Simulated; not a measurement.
Reactions of C2H8BGaO (`B[CH]([GaH2])CO`).

Program: an electronic-structure code. Geometries: PBE0-D4/def2-TZVP. ΔE: electronic, gas phase. CCSD(T)/CBS adds triple-zeta CCSD(T) − MP2 to the extrapolated MP2 energy (def2 sets, frozen cores). This one scheme is used for every species. DFT in def2-TZVPP. For Ga outer-core shells are correlated without core-valence functions, which leaves a few kJ/mol of doubt a bond. Scalar relativity is left out up to krypton. One conformer a species, not always the lowest. Close contacts that the SMILES don't draw, and that count in the energies: O···Ga 2.13 Å in `B[CH]([GaH2])CO`; Ga···O 2.21 Å in `OC[CH2][GaH2]`.

```json
{"reaction": "`B[CH]([GaH2])CO` + H₂ → `B[CH2][GaH2]` + CH₃OH", "CCSD/CBS(def2) (kJ/mol)": "-10", "PBE0-D4 (kJ/mol)": "-5", "r2SCAN-D4 (kJ/mol)": "1", "CCSD(T)/CBS(def2) (kJ/mol)": "-1"}
{"reaction": "`B[CH]([GaH2])CO` + `N=CO` → `O/C=[N]/[GaH2]` + `BCCO`", "CCSD/CBS(def2) (kJ/mol)": "34", "PBE0-D4 (kJ/mol)": "38", "r2SCAN-D4 (kJ/mol)": "37", "CCSD(T)/CBS(def2) (kJ/mol)": "40"}
{"reaction": "`B[CH]([GaH2])CO` + `CB(O)S` → `CB(O)SCO` + `B[CH2][GaH2]`", "CCSD/CBS(def2) (kJ/mol)": "54", "PBE0-D4 (kJ/mol)": "50", "r2SCAN-D4 (kJ/mol)": "52", "CCSD(T)/CBS(def2) (kJ/mol)": "55"}
{"reaction": "`B[CH]([GaH2])CO` + `CNCN` → `BN(C)CN` + `OC[CH2][GaH2]`", "CCSD/CBS(def2) (kJ/mol)": "-95", "PBE0-D4 (kJ/mol)": "-93", "r2SCAN-D4 (kJ/mol)": "-94", "CCSD(T)/CBS(def2) (kJ/mol)": "-94"}
{"reaction": "`B[CH]([GaH2])CO` + H₂S → `[SH][GaH2]` + `BCCO`", "CCSD/CBS(def2) (kJ/mol)": "-33", "PBE0-D4 (kJ/mol)": "-33", "r2SCAN-D4 (kJ/mol)": "-31", "CCSD(T)/CBS(def2) (kJ/mol)": "-26"}
{"reaction": "`B[CH]([GaH2])CO` + `BN` → `B[NH][GaH2]` + `BCCO`", "CCSD/CBS(def2) (kJ/mol)": "27", "PBE0-D4 (kJ/mol)": "37", "r2SCAN-D4 (kJ/mol)": "38", "CCSD(T)/CBS(def2) (kJ/mol)": "34"}
{"reaction": "`B[CH]([GaH2])CO` + H₂ → `OC[CH2][GaH2]` + BH₃", "CCSD/CBS(def2) (kJ/mol)": "41", "PBE0-D4 (kJ/mol)": "54", "r2SCAN-D4 (kJ/mol)": "59", "CCSD(T)/CBS(def2) (kJ/mol)": "50"}
```

Largest T1 diagnostic: 0.016, for `O/C=[N]/[GaH2]`.

Wall times of runs on species here (2 to 14 atoms): PBE0-D4/def2-TZVPP single point (17 runs), 0.05 to 6 s each on 2 to 4 threads, plus one NVIDIA H100 GPU for 2 of the runs; r2SCAN-D4/def2-TZVPP single point (17 runs), 0.2 to 8.5 s each on 2 to 4 threads, plus one NVIDIA H100 GPU for 2 of the runs; PBE0-D4/def2-TZVP relaxation (17 runs), 0.15 to 55 s each on 2 to 4 threads, plus one NVIDIA H100 GPU for 2 of the runs; PBE0-D4/def2-TZVP vibrational analysis (14 runs), 0.15 s to 2.9 min each on 2 to 4 threads. They ran on various AMD EPYC, Arm Neoverse and Intel Xeon processors (where recorded). Some hosts and some GPUs were shared, and the program was a development build.
